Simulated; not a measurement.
C2H6CuN⁻, that is Cu(C2H4)(NH2) with one electron more. The state is a doublet with charge -1. Geometry PBE0-D4/def2-SVP, that of the neutral singlet; atoms count from 1.

```
atom    x (Å)    y (Å)    z (Å)
 Cu1  -0.2543  -0.4625   0.0473
  C2   0.1406   1.4166  -0.5412
  C3   1.1468   0.9548   0.2879
  H4   0.2485   1.3934  -1.6308
  H5  -0.6667   2.0481  -0.1552
  H6   1.1639   1.2069   1.3536
  H7   2.0796   0.5529  -0.1220
  N8  -1.1005  -2.0230   0.2146
  H9  -1.7871  -2.2523   0.9256
 H10  -0.9709  -2.8349  -0.3798
```

The highest occupied level of the charge -1 doublet lies above zero (up to 2.36 eV). By energy differences it is unbound by 0.55 eV (vertical, against the charge 0 singlet, at PBE0-D4/def2-TZVPD) and held by the finite basis.

Problem. Estimate the Mulliken populations from the PBE0/def2-TZVPD orbitals of the program.

Solution. 
| atom | charge (e) | spin (α − β) | d electrons |
| --- | --- | --- | --- |
| Cu1 | -0.64 | 0.26 | 9.67 |
| C2 | -0.31 | 0.39 | – |
| C3 | -0.32 | 0.39 | – |
| H4 | 0.10 | -0.01 | – |
| H5 | 0.10 | -0.01 | – |
| H6 | 0.11 | -0.02 | – |
| H7 | 0.11 | -0.02 | – |
| N8 | -0.17 | 0.04 | – |
| H9 | 0.01 | -0.01 | – |
| H10 | 0.01 | -0.01 | – |
Mulliken values depend strongly on the basis. With diffuse functions, as here, like atoms can get unlike values, and bond orders can come out too low or too high.

Problem. Where does the spin sit?

Solution. Summed by element: Cu 0.26, C 0.78, H -0.08, N 0.04, of 1 unpaired in all. Largest on single atoms: C3 0.39, C2 0.39, Cu1 0.26.

Problem. And the Mayer bond orders between heavy atoms (over 0.3)?

Solution. Cu1–C2 0.38 (2.01 Å); Cu1–C3 0.39 (2.01 Å); Cu1–N8 0.84 (1.78 Å); C2–C3 0.94 (1.38 Å).
